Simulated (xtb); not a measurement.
HOSi, charge +1, singlet, from a rough starting geometry (a state made from the parent by changing its charge); GFN2-xTB run with xtb.

The xtb input:
```
$ xtb mol.xyz --gfn 2 --chrg 1 --opt vtight --json

# file mol.xyz
3

O      1.47597562    -0.02721564     0.03254062
Si    -0.01078327     0.02398124     0.04235472
H     -1.47006304     0.04704777    -0.05096539
```

Q: Write the output that xtb gives for this input, abridged.

A: 
```
   ID    Z sym.   atoms
    1    8 O      1
    2   14 Si     2
    3    1 H      3

           -------------------------------------------------
          |                Calculation Setup                |
           -------------------------------------------------

           -------------------------------------------------
          |                 G F N 2 - x T B                 |
           -------------------------------------------------

          ...................................................
          :                      SETUP                      :
          :.................................................:
          :  # basis functions                  15          :
          :  # atomic orbitals                  14          :
          :  # shells                            6          :
          :  # electrons                        10          :
          :  max. iterations                   250          :
          :  Hamiltonian                  GFN2-xTB          :
          :  restarted?                      false          :
          :  GBSA solvation                  false          :
          :  PC potential                    false          :
          :  electronic temp.          300.0000000     K    :
          :  accuracy                    1.0000000          :
          :  -> integral cutoff          0.2500000E+02      :
          :  -> integral neglect         0.1000000E-07      :
          :  -> SCF convergence          0.1000000E-05 Eh   :
          :  -> wf. convergence          0.1000000E-03 e    :
          :  Broyden damping             0.4000000          :
          :  net charge                          1          :
          :  unpaired electrons                  0          :
          ...................................................

 iter      E             dE          RMSdq      gap      omega  full diag
   1     -5.8298872 -0.582989E+01  0.286E+01    6.17       0.0  T
   2     -5.8943166 -0.644294E-01  0.240E+01    4.90       1.0  T
   3     -5.8397403  0.545763E-01  0.517E+00    6.73       1.0  T
   4     -5.9056847 -0.659443E-01  0.218E+00    5.32       1.0  T
   5     -5.9088196 -0.313494E-02  0.182E+00    6.01       1.0  T
   6     -5.9124555 -0.363592E-02  0.230E-01    5.72       1.0  T
   7     -5.9123264  0.129121E-03  0.215E-01    5.78       1.0  T
   8     -5.9124569 -0.130443E-03  0.307E-02    5.72       1.9  T
   9     -5.9124576 -0.714677E-06  0.121E-02    5.73       4.8  T
  10     -5.9124578 -0.219847E-06  0.279E-03    5.72      20.7  T
  11     -5.9124578 -0.530490E-08  0.464E-04    5.72     124.5  T
  12     -5.9124578 -0.139429E-09  0.307E-04    5.72     187.9  T

   *** convergence criteria satisfied after 12 iterations ***

         :::::::::::::::::::::::::::::::::::::::::::::::::::::
         ::                     SUMMARY                     ::
         :::::::::::::::::::::::::::::::::::::::::::::::::::::
         :: total energy              -5.860211344801 Eh    ::
         :: gradient norm              0.014101320455 Eh/a0 ::
         :: HOMO-LUMO gap              5.722731532160 eV    ::
         ::.................................................::
         :: SCC energy                -5.912457801640 Eh    ::
         :: -> isotropic ES            0.153773263945 Eh    ::
         :: -> anisotropic ES         -0.015210359752 Eh    ::
         :: -> anisotropic XC         -0.030613043315 Eh    ::
         :: -> dispersion             -0.000528016266 Eh    ::
         :: repulsion energy           0.052246456839 Eh    ::
         :: add. restraining           0.000000000000 Eh    ::
         :: total charge               1.000000000000 e     ::
         :::::::::::::::::::::::::::::::::::::::::::::::::::::

      -----------------------------------------------------------
     |                   =====================                   |
     |                        A N C O P T                        |
[...]
 * total energy  :    -5.8602113 Eh     change       -0.1565272E-09 Eh
 * total energy  :    -5.8604960 Eh     change       -0.2846544E-03 Eh
 * total energy  :    -5.8605787 Eh     change       -0.8269782E-04 Eh
 * total energy  :    -5.8605842 Eh     change       -0.5460373E-05 Eh
 * total energy  :    -5.8605848 Eh     change       -0.5986141E-06 Eh
 * total energy  :    -5.8605848 Eh     change       -0.4556414E-08 Eh
   *** GEOMETRY OPTIMIZATION CONVERGED AFTER 6 ITERATIONS ***
         :: total energy              -5.860584760682 Eh    ::
[...]
         :: SCC energy                -5.916184170937 Eh    ::
         :: -> isotropic ES            0.153912769269 Eh    ::
         :: -> anisotropic ES         -0.015078254290 Eh    ::
         :: -> anisotropic XC         -0.030399059177 Eh    ::
         :: -> dispersion             -0.000528538212 Eh    ::
         :: repulsion energy           0.055599410255 Eh    ::
         :: add. restraining           0.000000000000 Eh    ::
         :: total charge               1.000000000000 e     ::
         :::::::::::::::::::::::::::::::::::::::::::::::::::::

           -------------------------------------------------
          |                Property Printout                |
           -------------------------------------------------

    * Orbital Energies and Occupations

         #    Occupation            Energy/Eh            Energy/eV
      -------------------------------------------------------------
         1        2.0000           -1.0606040             -28.8605
         2        2.0000           -0.8758156             -23.8322
         3        2.0000           -0.7810903             -21.2545
         4        2.0000           -0.7757993             -21.1106
         5        2.0000           -0.7757993             -21.1106 (HOMO)
         6                         -0.5629513             -15.3187 (LUMO)
         7                         -0.5629513             -15.3187
         8                         -0.5082826             -13.8311
         9                         -0.3703413             -10.0775
        10                         -0.3703413             -10.0775
        11                         -0.2623375              -7.1386
        12                         -0.2623375              -7.1386
        13                          0.1206248               3.2824
        14                          1.2346215              33.5958
      -------------------------------------------------------------
                  HL-Gap            0.2128480 Eh            5.7919 eV
             Fermi-level           -0.6693753 Eh          -18.2146 eV

     #   Z          covCN         q      C6AA      α(0)
     1   8 O        0.771     0.029    14.748     5.147
     2  14 Si       1.693     0.695   171.688    27.855
     3   1 H        0.922     0.275     0.786     1.387

 Mol. C6AA /au·bohr⁶  :        306.848370
 Mol. C8AA /au·bohr⁸  :      16791.241835
 Mol. α(0) /au        :         34.389453

Wiberg/Mayer (AO) data.
largest (>0.10) Wiberg bond orders for each atom

 ---------------------------------------------------------------------------
     #   Z sym  total        # sym  WBO       # sym  WBO       # sym  WBO
 ---------------------------------------------------------------------------
     1   8 O    2.733 --     2 Si   2.648
     2  14 Si   3.487 --     1 O    2.648     3 H    0.839
     3   1 H    0.924 --     2 Si   0.839
 ---------------------------------------------------------------------------

Topologies differ in total number of bonds
Writing topology from bond orders to xtbtopo.mol

molecular dipole:
                 x           y           z       tot (Debye)
 q only:       -0.695       0.045      -0.004
   full:       -1.875       0.075      -0.038       4.771
molecular quadrupole (traceless):
                xx          xy          yy          xz          yz          zz
 q only:        2.321      -0.117      -1.159       0.083      -0.002      -1.162
  q+dip:        3.684      -0.217      -1.839       0.113      -0.004      -1.845
   full:       -1.749      -0.011       0.878      -0.117       0.001       0.871

optimized geometry written to: xtbopt.xyz

           -------------------------------------------------
          | TOTAL ENERGY               -5.860584760682 Eh   |
          | GRADIENT NORM               0.000009866203 Eh/α |
          | HOMO-LUMO GAP               5.791889531405 eV   |
           -------------------------------------------------
```
